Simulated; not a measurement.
Reactions of CH5NOSi (`N[SiH2]C=O`).

Gas-phase electronic energies from the program, PBE0-D4/def2-TZVP geometries. CCSD(T)/CBS is the MP2 limit (def2-TZVPP, def2-QZVPP) plus CCSD(T) − MP2 in def2-TZVPP, frozen cores. This one scheme is used for every species. Functionals use def2-TZVPP. For Br outer-core shells are correlated without core-valence functions, which leaves a few kJ/mol of doubt a bond. Scalar relativity is left out up to krypton. One conformer a species, not always the lowest.

```
                                                      reaction  CCSD(T)/CBS(def2) (kJ/mol)
                      `N[SiH2]C=O` + HBr → `O=C[SiH2]Br` + NH₃                         -44
                                  `N[SiH2]C=O` → `NC1O[SiH2]1`                          64
                   `N[SiH2]C=O` + `C#C` → `C#C[SiH2]C=O` + NH₃                          13
                       `N[SiH2]C=O` + H–F → `O=C[SiH2]F` + NH₃                           ?
                                  `N[SiH2]C=O` → `C1N[SiH2]O1`                         -55
       `N[SiH2]C=O` + `OBC[SiH3]` → `O=C[SiH2]BO` + `NC[SiH3]`                           ?
           `N[SiH2]C=O` + `N=C(F)S` → `N=C(F)S[SiH2]N` + `C=O`                         -82
     `N[SiH2]C=O` + `[SiH3]C=S` → `O=CC([SiH3])=S` + `N[SiH3]`                         -22
`N[SiH2]C=O` + `O=CO[SiH2]CO` → `N[SiH](C=O)CO` + `O=CO[SiH3]`                           2
                      `N[SiH2]C=O` + HCl → `O=C[SiH2]Cl` + NH₃                           ?
```

(1) Fill in the missing values. (Estimate.)

Largest T1 diagnostic: 0.017, for `O=C[SiH2]BO`.

## Answers

(1) Computed: `N[SiH2]C=O` + H–F → `O=C[SiH2]F` + NH₃: -76.1 kJ/mol; `N[SiH2]C=O` + `OBC[SiH3]` → `O=C[SiH2]BO` + `NC[SiH3]`: +167.4 kJ/mol; `N[SiH2]C=O` + HCl → `O=C[SiH2]Cl` + NH₃: -44.5 kJ/mol.

Wall times of runs on species here (2 to 13 atoms): PBE0-D4/def2-TZVPP single point (24 runs), 0.15 to 5.5 s each on 2 to 4 threads, plus one NVIDIA H100 GPU for one of the runs; PBE0-D4/def2-TZVP vibrational analysis (20 runs), 1.2 s to 6.3 min each on 2 to 4 threads. They ran on various AMD EPYC, Arm Neoverse and Intel Xeon processors (where recorded). Some hosts and some GPUs were shared, so the times are rough. The program was a development build.
